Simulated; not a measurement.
Problem. The mean radii <r> (bohr) of the occupied orbitals of an atom or ion are listed with their occupations. All-electron calculation, Dirac Kohn-Sham, LDA (Slater exchange, Perdew-Wang correlation), spin-unpolarised, spherical densities, finite nucleus; Fermi nuclear charge, rms radius of each element as measured or else 0.836 A^(1/3) + 0.57 fm. Program: a radial shooting solver on a logarithmic mesh with Libxc functionals.

| orbital | occ. | <r> |
|---|---|---|
| 1s1/2 | 2 | 0.01053 |
| 2s1/2 | 2 | 0.04322 |
| 2p1/2 | 2 | 0.03388 |
| 2p3/2 | 4 | 0.04655 |
| 3s1/2 | 2 | 0.1139 |
| 3p1/2 | 2 | 0.1057 |
| 3p3/2 | 4 | 0.1283 |
| 3d3/2 | 4 | 0.1095 |
| 3d5/2 | 6 | 0.1158 |
| 4s1/2 | 2 | 0.2448 |
| 4p1/2 | 2 | 0.2405 |
| 4p3/2 | 4 | 0.2824 |
| 4d3/2 | 4 | 0.2743 |
| 4d5/2 | 6 | 0.2857 |
| 4f5/2 | 6 | 0.2655 |
| 4f7/2 | 8 | 0.2709 |
| 5s1/2 | 2 | 0.4879 |
| 5p1/2 | 2 | 0.4976 |
| 5p3/2 | 4 | 0.5824 |
| 5d3/2 | 4 | 0.6224 |
| 5d5/2 | 6 | 0.6492 |
| 6s1/2 | 2 | 1.028 |
| 6p1/2 | 2 | 1.111 |
| 5f5/2 | 6 | 0.7934 |
| 6p3/2 | 4 | 1.358 |
| 5f7/2 | 8 | 0.8142 |
| 6d3/2 | 4 | 1.838 |
| 7s1/2 | 1 | 2.506 |
| 6d5/2 | 1 | 1.957 |

Name the element and its charge. Open shells, if any, fill j = l - 1/2 first.

Solution. Z = 108, hassium, charge +2: Hs2+ in [Rn] 5f14 6d5 7s1. The 1s radius gives Z: for a bare nucleus <r> = (2 gamma + 1)/(2Z) with gamma = sqrt(1 - (Z/c)^2), 0.01033 bohr for Z = 108, and screening makes it slightly larger (0.01053 here). The occupations add up to 106, and the charge is Z minus that.

Cost: the calculation behind this took 0.21 s of wall time on one thread (processor not recorded).
